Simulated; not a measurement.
Cartesian coordinates in Å:
```
C -0.832 0.675 -0.210
O 0.138 0.183 0.698
B 1.015 -0.772 0.371
F 1.891 -1.178 1.273
F 1.052 -1.342 -0.828
H -1.822 0.508 0.215
H -0.677 1.747 -0.338
H -0.766 0.180 -1.181
```

Charge 0, multiplicity 1.

Problem. List the r2SCAN/def2-TZVPP orbital energies in eV. (Best estimate.)

Solution. The calculation gave: Occupied: -666.68, -666.51, -516.72, -274.81, -183.45, -32.53, -31.75, -27.87, -18.68, -14.61, -13.84, -13.60, -12.65, -11.68, -11.61, -10.96, -10.77, -10.09, -8.66, -8.15. Lowest empty: 0.64, 0.97, 1.85, 2.63, 3.23, 3.31, 3.90, 4.17.
